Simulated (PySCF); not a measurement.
# Telling isomers of C9H8FP apart by NMR

Computational details: σ from GIAO-PBE0/pcSseg-1, geometry from GFN2-xTB, in PySCF 2.14.0 with density-fitted response routines (non-relativistic Hamiltonian, one conformer, rapidly exchanging positions averaged, no solvent model).

Shifts are taken against calculated references (same method and geometry level): $^{1}$H (σref 31.72) and $^{13}$C (σref 186.93) against TMS. Splittings of carbon signals by F and P are missing where no couplings were computed. Where no couplings were computed, multiplicities follow the n + 1 count of equivalent neighbours, and m marks all less simple cases (inequivalent or close neighbours, rings, F or P nearby). Shifts are as computed. Against solution values, carbons near 30 ppm lie about +3 ppm off and those near 130 ppm about +5 ppm. Of 1211 compounds with measured shifts, 218 miss one by over three times the rms of a fit or turn the order of signals round; such compounds aren't used in these exercises.

(1) Tabulate the signals of `Cc1[pH]c2ccccc2c1F`, `CC#CPc1cccc(F)c1`, `C=C/P=C(\F)c1ccccc1`, `Cp1c(F)cc2ccccc21`, `Cc1c(F)[pH]c2ccccc12`, `C=C/C=P\c1cccc(F)c1` and their relative energies.

(2) What is the quickest way to tell CC#CPc1cccc(F)c1 from Cc1c(F)[pH]c2ccccc12?

(3) What is the quickest way to tell Cc1[pH]c2ccccc2c1F from C=C/C=P\c1cccc(F)c1?

(4) What is the quickest way to tell CC#CPc1cccc(F)c1 from C=C/P=C(\F)c1ccccc1?

## Answers

(1) 
```json
{"SMILES": "Cc1[pH]c2ccccc2c1F", "carbon types": "4×C 4×CH 1×CH3", "δC": "166.5, 145.2, 142.5, 136.1, 133.2, 131.2, 125.4, 124.7, 14.3", "δH": "7.93 (m, 1H), 7.88 (m, 1H), 7.72 (m, 1H), 7.54 (m, 1H), 5.01 (m, 1H), 2.42 (m, 3H)", "E rel. (kcal/mol)": "0.0"}
{"SMILES": "CC#CPc1cccc(F)c1", "carbon types": "4×C 4×CH 1×CH3", "δC": "171.9, 146.5, 135.5, 132.5, 121.9, 119.6, 111.1, 79.3, 6.2", "δH": "7.76 (m, 1H), 7.62 (m, 1H), 7.28 (m, 1H), 7.16 (m, 1H), 5.43 (m, 1H), 2.20 (s, 3H)", "E rel. (kcal/mol)": "41.0"}
{"SMILES": "C=C/P=C(\\F)c1ccccc1", "carbon types": "2×C 6×CH 1×CH2", "δC": "219.0, 145.9, 140.4, 138.0, 136.9, 133.9, 127.7", "δH": "8.31 (m, 2H), 8.23 (m, 1H), 7.62 (m, 2H), 7.60 (m, 1H), 6.41 (m, 1H), 6.35 (m, 1H)", "E rel. (kcal/mol)": "29.9"}
{"SMILES": "Cp1c(F)cc2ccccc21", "carbon types": "3×C 5×CH 1×CH3", "δC": "193.9, 147.6, 147.4, 134.6, 134.0, 130.2, 128.9, 122.2, 16.6", "δH": "7.73 (m, 1H), 7.67 (m, 1H), 7.62 (m, 1H), 7.45 (m, 1H), 6.80 (m, 1H), 1.52 (m, 3H)", "E rel. (kcal/mol)": "3.2"}
{"SMILES": "Cc1c(F)[pH]c2ccccc12", "carbon types": "4×C 4×CH 1×CH3", "δC": "178.6, 151.2, 138.6, 135.7, 133.7, 133.3, 130.5, 126.0, 11.6", "δH": "7.87 (m, 1H), 7.70 (m, 1H), 7.66 (m, 1H), 7.53 (m, 1H), 5.28 (m, 1H), 2.35 (s, 3H)", "E rel. (kcal/mol)": "3.5"}
{"SMILES": "C=C/C=P\\c1cccc(F)c1", "carbon types": "2×C 6×CH 1×CH2", "δC": "195.1, 172.3, 152.2, 143.2, 135.7, 132.8, 126.8, 126.1, 121.4", "δH": "9.10 (m, 1H), 7.73 (m, 1H), 7.50 (m, 1H), 7.37 (m, 1H), 7.35 (m, 1H), 6.97 (m, 1H), 5.51 (m, 1H), 5.40 (m, 1H)", "E rel. (kcal/mol)": "29.3"}
```

Energies are electronic energies at PBE0/pcSseg-1 on these geometries, without zero-point or thermal terms, each for the one conformer computed, which needn't be the lowest.

(2) Both give the same number of carbon signals, with the same numbers of each carbon type, so the positions decide. The first has an alkyne carbon (C) at 79.3 ppm, the second a unsaturated ring carbon (C) at 133.3 ppm. Their most deshielded carbons lie at 171.9 and 178.6 ppm.

(3) Both give the same number of carbon signals, but DEPT or the intensities differ. The first has a methyl carbon on an unsaturated ring (CH3) at 14.3 ppm, the second a terminal =CH2 carbon at 126.8 ppm. Their most deshielded carbons lie at 166.5 and 195.1 ppm. In the proton spectra the most deshielded non-exchanging signals are 7.93 (m, 1H) and 9.10 (m, 1H).

(4) Count the carbon signals: 9 against 7. The first has an alkyne carbon (C) at 79.3 ppm, the second a terminal =CH2 carbon at 138.0 ppm. Their most deshielded carbons lie at 171.9 and 219.0 ppm. In the proton spectra the most deshielded non-exchanging signals are 7.76 (m, 1H) and 8.31 (m, 2H).

Cost: 6 timed runs behind this (PBE0/pcSseg-1 NMR shielding; inputs of 19 atoms) needed 52 s to 2.4 min of wall time each (median 76 s), on one thread of Arm Neoverse N1 or Arm Neoverse V1 (where recorded). Some hosts were shared with other jobs, which can slow a run.
